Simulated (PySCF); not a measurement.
Choosing a molecule for a target property.

Each SMILES stands for a single optimised conformer of the isolated species, non-relativistic unless stated. Electronic properties by PySCF.

Dipoles, sizes and rotational constants follow the conformer. The torsions of the flexible species, by atom-mapped SMILES:
- `[CH3:1][CH2:2][Si@@H:3]1[SiH2:4][SiH2:5][Si@H:6]1[O:7][SiH3:8]`: C1–C2–Si3–Si4 165°, Si5–Si6–O7–Si8 49°
- `[CH2:1]=[CH:2][CH2:3][Si@@H:4]([OH:5])[N:6]([CH3:7])[SiH3:8]`: C1–C2–C3–Si4 -106°, C2–C3–Si4–O5 -62°, C3–Si4–N6–C7 -77°, H–O5–Si4–C3 176°
- `[CH2:1]=[CH:2][CH2:3][Si@H:4]([NH:5][SiH3:6])[O:7][CH3:8]`: C1–C2–C3–Si4 105°, C2–C3–Si4–N5 -171°, C3–Si4–N5–Si6 -161°, C3–Si4–O7–C8 -179°
- `[CH:1]#[C:2][c:3]1[p:4][c:5]([CH3:6])[o:7][c:8]1[S:9][CH3:10]`: O7–C8–S9–C10 -7°
- `[CH2:1]=[CH:2][SiH2:3][Si:4]([SiH3:5])([SiH3:6])[SiH2:7][OH:8]`: C1–C2–Si3–Si4 88°, C2–Si3–Si4–Si5 -65°, Si3–Si4–Si7–O8 59°, H–O8–Si7–Si4 179°
- `[CH:1]#[C:2][c:3]1[s:4][c:5]([CH3:6])[p:7][c:8]1[O:9][CH3:10]`: P7–C8–O9–C10 -1°

Question: Wanted: HOMO–LUMO gap below 4.8 eV (PBE0/pcSseg-1) and HOMO energy above -6.4 eV (PBE0/pcSseg-1), at GFN2-xTB geometries. Which candidate meets both?
A. `C=C[SiH2][Si]([SiH3])([SiH3])[SiH2]O`
B. `CC[Si@@H]1[SiH2][SiH2][Si@H]1O[SiH3]`
C. `C(=C)C[Si@H](N[SiH3])OC`
D. `[SiH3]N([Si@@H](CC=C)O)C`
E. `C#CC1=C(SC)OC(C)=P1`
F. `C#Cc1sc(C)pc1OC`

Answer: F. Computed values:
| species | HOMO–LUMO gap | HOMO energy |
| --- | --- | --- |
| C#Cc1sc(C)pc1OC | 4.59 eV | -6.22 eV |
| C#CC1=C(SC)OC(C)=P1 | 5.05 eV | -5.97 eV |
| CC[Si@@H]1[SiH2][SiH2][Si@H]1O[SiH3] | 5.32 eV | -7.09 eV |
| C=C[SiH2][Si]([SiH3])([SiH3])[SiH2]O | 6.74 eV | -7.53 eV |
| [SiH3]N([Si@@H](CC=C)O)C | 6.92 eV | -6.62 eV |
| C(=C)C[Si@H](N[SiH3])OC | 7.32 eV | -6.97 eV |

Timing: 6 timed runs behind this (PBE0/pcSseg-1 NMR shielding; inputs of 17 to 22 atoms) took 52 s to 3 min of wall time each (median 64 s), on one thread of various AMD EPYC, Arm Neoverse and Intel Xeon processors. The hosts were shared, so the times are rough.
